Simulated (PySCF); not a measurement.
Species: C5H6O2.
Cartesian coordinates in Å at the PBE0-D3(BJ)/def2-TZVP level; atoms count from 1:
```xyz
13
C5H6O2 angstrom
O     -2.406    0.111   -0.867
C     -1.699   -0.221    0.313
C     -0.229   -0.117    0.170
C      0.781   -1.021    0.124
C      1.985   -0.277   -0.060
C      1.614    1.022   -0.117
O      0.274    1.138    0.025
H     -2.156    1.004   -1.119
H     -2.033    0.405    1.152
H     -1.954   -1.255    0.547
H      0.677   -2.091    0.207
H      2.989   -0.660   -0.141
H      2.159    1.943   -0.245
```

Level: wB97X-D/pcSseg-2 in PySCF, non-relativistic, on one gas-phase PBE0-D3(BJ)/def2-TZVP geometry that isn't relaxed in the solvent. The solvent is an IEF-PCM continuum (Bondi radii, 1.10 Å for H, scaled by 1.2). The model holds no explicit solvent molecules, cavitation or dispersion.

Gas phase at wB97X-D/pcSseg-2: HOMO -8.49 eV, LUMO 1.73 eV, dipole 1.62 D.

Task: What does the continuum do to the energy, the frontier levels and the dipole at wB97X-D/pcSseg-2 in chloroform?

Result: 
| solvent | ε | E(solvent) − E(gas) (kJ/mol) | polarisation term (kJ/mol) | distortion of the solute (kJ/mol) | HOMO (eV) | LUMO (eV) | dipole (D) |
| --- | --- | --- | --- | --- | --- | --- | --- |
| chloroform | 4.711 | -18.55 | -20.02 | 1.47 | -8.45 | 1.79 | 1.90 |

The polarisation term is half the interaction of the solute with the surface charges that it induces; the rest is the cost of distorting the solute's density. The sum is the electrostatic part of solvation alone.

Task: Which radius a makes the point-dipole formula ΔE = −[(ε − 1)/(2ε + 1)]·μ²/a³ give the value in chloroform, with the gas-phase dipole?

Result: μ = 0.636 au and |ΔE| = 0.00707 Eh give a = 1.45 Å; the farthest nucleus lies 3.06 Å from the centroid of the nuclei, so such a sphere wouldn't even hold the nuclei. The formula assumes a rigid point dipole at the centre of a sphere.

Task: Give the dipole vector in the frame of the coordinates (D, pointing from negative to positive charge), gas and chloroform.

Result: Gas (1.37, 0.41, 0.75), solvent (1.59, 0.48, 0.91). Its length changes by +17 % and its direction by less than 1°.

Note: wB97X-D ran without an empirical dispersion term, which enters the total energy and its gradient alone.

Time and hardware: two timed runs behind this (wB97X-D/pcSseg-2 NMR shielding; inputs of 13 atoms) took 1.9 min of wall time each, on one thread of Arm Neoverse N1. The hosts were shared with other jobs.
